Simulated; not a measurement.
Ga III, 29 electrons, occupied as [Ne] 3s2 3p5.75 3d10 4s1 4d0.25 (fractional occupations, a model configuration).

Method: scalar-relativistic Kohn-Sham, LDA (Slater exchange, Perdew-Wang correlation), spin-unpolarised, spherical densities, point nucleus; computed with a radial shooting solver on a logarithmic mesh with Libxc functionals.

Energy parts (hartree):
total: -1939.08536
kinetic: 1971.33942
electron-nucleus: -4650.94920
Hartree: 812.43930
exchange-correlation: -71.91488

Orbitals (lengths in bohr, moments of r in powers of bohr):
orbital  occ.  eigenvalue (hartree)       <r^4>
1s          2             -376.1865  0.00002612
2s          2             -47.21134    0.005469
2p          6             -41.26857    0.004019
3s          2              -6.30993      0.3910
3p       5.75              -4.51548      0.5139
3d         10              -1.58818       1.554
4s          1              -1.02875       34.24
4d       0.25              -0.33934       496.1

The highest occupied level is 4d at -9.234 eV. The density falls to 0.001 e/bohr^3 at r = 3.50 bohr.

Run on one thread of a shared host, so times are rough (Arm Neoverse V2): 0.1 s of CPU time, 0.1 s wall, 15 iterations on 2486 mesh points.
